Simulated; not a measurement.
Values are calculated unless marked as measured or tabulated.
U2+, 90 electrons, occupied as [Rn] 5f4 (the NIST ground configuration). Level of theory: scalar-relativistic Kohn-Sham, LDA (Slater exchange, Perdew-Wang correlation), spin-unpolarised, spherical densities, point nucleus (a radial shooting solver on a logarithmic mesh with Libxc functionals).

Normalised radial functions P(r) = r R(r), r in bohr:

```
   r/bohr * 4f (the largest magnitude, 1.74, reaches the edge; | marks zero)
 0.001768 *
 0.002377 *
 0.003195 *
 0.004296 *
 0.005776 *
 0.007703 *
  0.01036 *
  0.01392 *
  0.01872 *
  0.02517 *
  0.03384 |*
  0.04514 | *
  0.06068 |    *
  0.08159 |         *
   0.1097 |                  *
   0.1475 |                                *
   0.1983 |                                              *
   0.2645 |                                                      *
   0.3556 |                                                   *
    0.478 |                                     *
   0.6427 |                   *
   0.8641 |      *
    1.152 | *
    1.549 *
    2.083 *
    2.801 *
    3.766 *
    5.063 *
```

4f: eigenvalue -381.74 eV, 0 radial nodes, <r> = 0.355 bohr, 90 % of the charge inside 0.550 bohr.

The run behind this took 0.17 s of wall time on one thread (processor not recorded).
